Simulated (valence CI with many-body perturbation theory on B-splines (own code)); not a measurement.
# Ra48+: E2, M1 decay

Calculated by valence CI with perturbative core correlation (CI+MBPT): four valence electrons over a frozen Dirac-Fock core [Kr], radial functions for each j: 7 s, 7 p, 8 d, 6 f, 4 g, 1 h, with the one-electron correlation potential Σ1, the two-electron term Σ2, the three-electron term Σ3, Breit, model QED; selected CI, second order for the rest (own B-spline code, finite nucleus).

No measured spectrum was set against this ion. As an estimate, large intervals hold to a few tenths of a per cent, small ones and those within an open d or f shell to about a per cent. The list stops below the first excitations out of the core. Only levels of the ground parity were solved; by the run's estimate the other parity begins above the list, which can be wrong where configurations are misplaced.

Lines 1 to 50 of 101 in falling wavelength, among levels below 1371400 cm⁻¹, chosen from the decays that carry over 1 % of a level's rate. Wavelengths and rates use the calculated energies. Electric multipoles are in the length gauge, E1 and E2 with the static RPA response of the core. S is in atomic units (e²a₀⁴ for E2 and M2, e²a₀⁶ for E3), for M1 in squared Bohr magnetons. Weak lines are less certain than strong ones. Lines between different terms over intervals too small for the method are left out, as are lines whose strength nearly cancels. The highest levels of a list are the least certain.

Levels are named by their leading jj configuration (3d3/2^4 stands for four electrons in 3d with j = 3/2), which in mixed levels can hold well under half, so a name can repeat and another be missing. Letters in brackets count levels of one name in rising energy.

| λ vac (Å) | Upper | Lower | Type | A (s⁻¹) | S (a.u.) |
| --- | --- | --- | --- | --- | --- |
| 8108 | (4d3/2^3 4d5/2) J=3 | (4d3/2^3 4d5/2) J=2 | M1 | 1.92e+01 | 2.65e+00 |
| 6764 | (4d3/2^2 4d5/2^2) J=6 | (4d3/2^2 4d5/2^2) J=5 | M1 | 2.17e+01 | 3.24e+00 |
| 4241 | (4d3/2^3 4d5/2) J=3 | (4d3/2^3 4d5/2) J=4 | M1 | 9.67e+01 | 1.91e+00 |
| 1594 | (4d3/2^3 4d5/2) J=2 | (4d3/2^3 4d5/2) J=1 | M1 | 3.04e+03 | 2.28e+00 |
| 1434 | (4d3/2^2 4d5/2^2) J=2 [d] | (4d3/2^2 4d5/2^2) J=2 [c] | M1 | 2.66e+03 | 1.45e+00 |
| 834.5 | (4d3/2^2 4d5/2^2) J=2 [d] | (4d3/2^2 4d5/2^2) J=2 [b] | M1 | 1.53e+03 | 1.65e-01 |
| 751.5 | (4d3/2^2 4d5/2^2) J=4 [c] | (4d3/2^2 4d5/2^2) J=4 [a] | M1 | 3.29e+03 | 4.66e-01 |
| 702.0 | (4d3/2^2 4d5/2^2) J=2 [d] | (4d3/2^2 4d5/2^2) J=1 | M1 | 7.16e+02 | 4.59e-02 |
| 560.7 | (4d3/2^2 4d5/2^2) J=2 [d] | (4d3/2^2 4d5/2^2) J=3 [a] | M1 | 2.96e+03 | 9.66e-02 |
| 477.6 | (4d3/2^2 4d5/2^2) J=0 [b] | (4d3/2^2 4d5/2^2) J=1 | M1 | 4.45e+04 | 1.80e-01 |
| 414.8 | (4d3/2 4d5/2^3) J=3 [a] | (4d3/2^2 4d5/2^2) J=4 [c] | M1 | 2.76e+04 | 5.10e-01 |
| 405.4 | (4d3/2 4d5/2^3) J=1 [b] | (4d3/2^2 4d5/2^2) J=0 [b] | M1 | 1.01e+05 | 7.50e-01 |
| 401.4 | (4d3/2 4d5/2^3) J=2 [a] | (4d3/2^2 4d5/2^2) J=2 [d] | M1 | 2.27e+04 | 2.72e-01 |
| 388.4 | (4d3/2 4d5/2^3) J=3 [b] | (4d3/2^2 4d5/2^2) J=2 [d] | M1 | 3.61e+04 | 5.49e-01 |
| 383.9 | (4d3/2 4d5/2^3) J=3 [a] | (4d3/2^2 4d5/2^2) J=2 [c] | M1 | 2.30e+04 | 3.38e-01 |
| 339.6 | (4d3/2^2 4d5/2^2) J=2 [a] | (4d3/2^3 4d5/2) J=3 | M1 | 2.38e+04 | 1.73e-01 |
| 325.9 | (4d3/2^2 4d5/2^2) J=2 [a] | (4d3/2^3 4d5/2) J=2 | M1 | 2.43e+05 | 1.56e+00 |
| 324.9 | (4d3/2 4d5/2^3) J=3 [b] | (4d3/2^2 4d5/2^2) J=4 [c] | M1 | 1.32e+04 | 1.17e-01 |
| 323.3 | (4d3/2^2 4d5/2^2) J=4 [a] | (4d3/2^3 4d5/2) J=3 | M1 | 9.45e+04 | 1.07e+00 |
| 322.0 | (4d3/2 4d5/2^3) J=3 [a] | (4d3/2^2 4d5/2^2) J=2 [b] | M1 | 3.25e+04 | 2.81e-01 |
| 318.9 | (4d3/2 4d5/2^3) J=1 [b] | (4d3/2^2 4d5/2^2) J=2 [d] | M1 | 2.67e+05 | 9.63e-01 |
| 318.1 | (4d3/2^2 4d5/2^2) J=3 [a] | (4d3/2^3 4d5/2) J=3 | M1 | 5.18e+05 | 4.33e+00 |
| 317.1 | (4d3/2 4d5/2^3) J=3 [c] | (4d3/2^2 4d5/2^2) J=2 [d] | M1 | 9.27e+04 | 7.67e-01 |
| 316.6 | (4d3/2 4d5/2^3) J=3 [a] | (4d3/2^2 4d5/2^2) J=4 [b] | M1 | 7.73e+04 | 6.37e-01 |
| 314.9 | (4d3/2 4d5/2^3) J=4 [a] | (4d3/2^2 4d5/2^2) J=3 [b] | M1 | 2.07e+04 | 2.15e-01 |
| 313.6 | (4d3/2 4d5/2^3) J=2 [a] | (4d3/2^2 4d5/2^2) J=2 [c] | M1 | 6.13e+04 | 3.50e-01 |
| 306.1 | (4d3/2^2 4d5/2^2) J=3 [a] | (4d3/2^3 4d5/2) J=2 | M1 | 3.67e+05 | 2.73e+00 |
| 305.6 | (4d3/2 4d5/2^3) J=3 [b] | (4d3/2^2 4d5/2^2) J=2 [c] | M1 | 2.24e+04 | 1.66e-01 |
| 302.5 | (4d3/2 4d5/2^3) J=1 [a] | (4d3/2^2 4d5/2^2) J=2 [b] | M1 | 7.65e+04 | 2.36e-01 |
| 301.9 | (4d3/2 4d5/2^3) J=2 [b] | (4d3/2^2 4d5/2^2) J=2 [d] | M1 | 4.73e+04 | 2.41e-01 |
| 300.4 | (4d3/2^2 4d5/2^2) J=4 [a] | (4d3/2^3 4d5/2) J=4 | M1 | 8.06e+05 | 7.29e+00 |
| 299.4 | (4d3/2^3 4d5/2) J=1 | (4d3/2^4) J=0 | M1 | 8.91e+05 | 2.66e+00 |
| 290.5 | (4d3/2 4d5/2^3) J=5 | (4d3/2^2 4d5/2^2) J=4 [b] | M1 | 3.77e+05 | 3.77e+00 |
| 288.0 | (4d3/2 4d5/2^3) J=4 [a] | (4d3/2^2 4d5/2^2) J=5 | M1 | 8.21e+04 | 6.55e-01 |
| 283.1 | (4d3/2 4d5/2^3) J=1 [a] | (4d3/2^2 4d5/2^2) J=1 | M1 | 4.78e+05 | 1.21e+00 |
| 280.9 | (4d3/2^2 4d5/2^2) J=5 | (4d3/2^3 4d5/2) J=4 | M1 | 4.40e+05 | 3.98e+00 |
| 276.2 | (4d3/2^2 4d5/2^2) J=3 [b] | (4d3/2^3 4d5/2) J=3 | M1 | 1.25e+05 | 6.85e-01 |
| 275.8 | (4d3/2^2 4d5/2^2) J=1 | (4d3/2^3 4d5/2) J=2 | M1 | 8.29e+05 | 1.93e+00 |
| 274.2 | (4d3/2 4d5/2^3) J=5 | (4d3/2^2 4d5/2^2) J=6 | M1 | 1.96e+05 | 1.65e+00 |
| 273.8 | (4d3/2 4d5/2^3) J=4 [a] | (4d3/2^2 4d5/2^2) J=3 [a] | M1 | 4.25e+05 | 2.91e+00 |
| 273.5 | (4d3/2 4d5/2^3) J=3 [c] | (4d3/2^2 4d5/2^2) J=4 [c] | M1 | 4.75e+05 | 2.52e+00 |
| 272.0 | (4d3/2^2 4d5/2^2) J=4 [b] | (4d3/2^3 4d5/2) J=3 | M1 | 1.75e+05 | 1.17e+00 |
| 271.1 | (4d3/2 4d5/2^3) J=6 | (4d3/2^2 4d5/2^2) J=6 | M1 | 3.89e+05 | 3.74e+00 |
| 271.0 | (4d3/2 4d5/2^3) J=2 [a] | (4d3/2^2 4d5/2^2) J=2 [b] | M1 | 4.19e+05 | 1.55e+00 |
| 270.9 | (4d3/2 4d5/2^3) J=3 [a] | (4d3/2^2 4d5/2^2) J=3 [a] | M1 | 7.01e+05 | 3.62e+00 |
| 270.6 | (4d3/2^2 4d5/2^2) J=2 [a] | (4d3/2^3 4d5/2) J=1 | M1 | 1.24e+06 | 4.56e+00 |
| 270.4 | (4d3/2^2 4d5/2^2) J=0 [a] | (4d3/2^3 4d5/2) J=1 | M1 | 2.05e+06 | 1.50e+00 |
| 270.4 | (4d3/2 4d5/2^3) J=4 [b] | (4d3/2^2 4d5/2^2) J=4 [c] | M1 | 2.98e+05 | 1.97e+00 |
| 270.0 | (4d3/2 4d5/2^3) J=4 [a] | (4d3/2^2 4d5/2^2) J=4 [a] | M1 | 1.29e+06 | 8.45e+00 |
| 269.7 | (4d3/2^2 4d5/2^2) J=6 | (4d3/2^3 4d5/2) J=4 | E2 | 1.85e+02 | 3.06e-03 |

Time and hardware: the run behind this took 85 s (wall time) on one thread of Arm Neoverse N1. The host was shared, so the time is rough.
